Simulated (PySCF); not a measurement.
Constitutional and geometric isomers with formula C2H7BO. All species are isolated molecules in the gas phase. One relaxed conformer stands for each flexible species; it need not be the lowest. Strings in code marks are SMILES.

The LUMO from two functionals at the same geometries (PBE0-D4/def2-TZVP), both in PySCF: PBE-D3(BJ)/def2-TZVP and PBE0-D4/def2-TZVP. 

| species | PBE-D3(BJ)/def2-TZVP (eV) | PBE0-D4/def2-TZVP (eV) |
|---|---|---|
| `B[C@@H](C)O` | -2.62 | -1.60 |
| `COCB` | -2.41 | -1.36 |
| `CBCO` (C–B–C–O torsion -179°, B–C–O–H torsion -1°) | -2.00 | -0.99 |
| `CCOB` (B–O–C–C torsion 115°) | -1.30 | -0.30 |

Over these rows, drawn at random from the members with no instability flagged (it was tested for open shells, ions and some series alone), PBE minus PBE0-D4: mean -1.02 eV, from -1.05 eV to -0.99 eV.
